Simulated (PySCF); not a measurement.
Ranking problems on computed properties.

All species are isolated and taken at one optimised geometry, non-relativistic unless stated. Electronic properties by PySCF.

Dipoles, sizes and rotational constants follow the conformer. The torsions of the flexible species, by atom-mapped SMILES:
- `[CH3:1][Si@@H:2]([SiH3:3])[CH2:4][O:5][CH2:6][CH:7]=[O:8]`: C1–Si2–C4–O5 -74°, Si2–C4–O5–C6 -173°, C4–O5–C6–C7 76°, O5–C6–C7–O8 -164°
- `[CH3:1][C@@H:2]([F:3])[C@@H:4]1[CH2:5][CH2:6][Si@@H:7]1[CH:8]([F:9])[F:10]`: C1–C2–C4–C5 -64°, C6–Si7–C8–F9 -173°
- `[CH3:1][CH2:2][C@H:3]1[CH2:4][Si@:5]([F:6])([CH:7]([F:8])[F:9])[CH2:10]1`: C1–C2–C3–C4 177°, C4–Si5–C7–F8 -70°
- `[CH3:1][NH:2][C:3](=[O:4])[C@@H:5]([CH3:6])[O:7][CH2:8][SiH3:9]`: C1–N2–C3–O4 2°, N2–C3–C5–C6 -89°, C3–C5–O7–C8 76°, C5–O7–C8–Si9 -176°
- `[NH2:1][C:2](=[O:3])[CH:4]1[SiH2:5][CH2:6][SiH2:7]1`: N1–C2–C4–Si5 -142°, H–N1–C2–O3 178°, H–N1–C2–O3 2°
- `[O:1]=[CH:2][O:3][CH2:4][C@H:5]([SiH3:6])[CH2:7][SiH3:8]`: O1–C2–O3–C4 0°, C2–O3–C4–C5 168°, O3–C4–C5–Si6 50°, C4–C5–C7–Si8 49°
- `[SiH3:1][NH:2][CH2:3][CH:4]([SiH3:5])[SiH3:6]`: Si1–N2–C3–C4 151°, N2–C3–C4–Si5 -177°

Question: Rank by HOMO–LUMO gap, lowest first (PBE0/pcSseg-1 at GFN2-xTB geometries).
A. `NC(=O)C1[SiH2]C[SiH2]1`
B. `CNC(=O)[C@@H](C)OC[SiH3]`
C. `CC[C@H]1C[Si@](F)(C(F)F)C1`
D. `C[Si@@H]([SiH3])COCC=O`
E. `C[C@@H](F)[C@@H]1CC[Si@@H]1C(F)F`

Answer: D (6.38 eV), A (7.06 eV), B (7.61 eV), E (8.11 eV), C (8.55 eV).

By how much do the two ends of that ranking differ?

By 2.17 eV, between `CC[C@H]1C[Si@](F)(C(F)F)C1` and `C[Si@@H]([SiH3])COCC=O`.

Question: Rank by dipole moment, lowest first (PBE0/pcSseg-1 at GFN2-xTB geometries).
A. `C(OC[C@@H](C[SiH3])[SiH3])=O`
B. `C[C@@H](F)[C@@H]1CC[Si@@H]1C(F)F`
C. `NC(=O)C1[SiH2]C[SiH2]1`
D. `C(C=O)OC[Si@H]([SiH3])C`
E. `CNC(=O)[C@@H](C)OC[SiH3]`

Answer: A (1.87 D), D (2.36 D), E (2.64 D), C (3.08 D), B (3.47 D).

Question: Rank by HOMO energy, lowest first (PBE0/pcSseg-1 at GFN2-xTB geometries).
A. `C[C@@H](F)[C@@H]1CC[Si@@H]1C(F)F`
B. `CNC(=O)[C@@H](C)OC[SiH3]`
C. `O=COC[C@H]([SiH3])C[SiH3]`
D. `C(=O)(C1[SiH2]C[SiH2]1)N`
E. `CC[C@H]1C[Si@](F)(C(F)F)C1`
F. `C[Si@@H]([SiH3])COCC=O`

Answer: C (-8.28 eV), E (-8.07 eV), A (-7.94 eV), F (-7.38 eV), D (-7.26 eV), B (-7.01 eV).

By how much do the two ends of that ranking differ?

By 1.27 eV, between `CNC(=O)[C@@H](C)OC[SiH3]` and `O=COC[C@H]([SiH3])C[SiH3]`.

Question: Rank by smallest rotational constant, lowest first (GFN2-xTB).
A. `CNC(=O)[C@H](OC[SiH3])C`
B. `N(CC([SiH3])[SiH3])[SiH3]`
C. `C[Si@@H]([SiH3])COCC=O`
D. `O=COC[C@H]([SiH3])C[SiH3]`
E. `NC(=O)C1[SiH2]C[SiH2]1`

Answer: C (0.566 GHz), A (0.641 GHz), B (0.710 GHz), D (0.779 GHz), E (1.185 GHz).

By how much do the two ends of that ranking differ?

By 0.619 GHz, between `NC(=O)C1[SiH2]C[SiH2]1` and `C[Si@@H]([SiH3])COCC=O`.

Timing: 7 timed runs behind this (inputs of 16 to 22 atoms) took 30 to 92 s of wall time each (median 59 s), on one thread of various Arm Neoverse and Intel Xeon processors. The hosts were shared, so the times are rough.
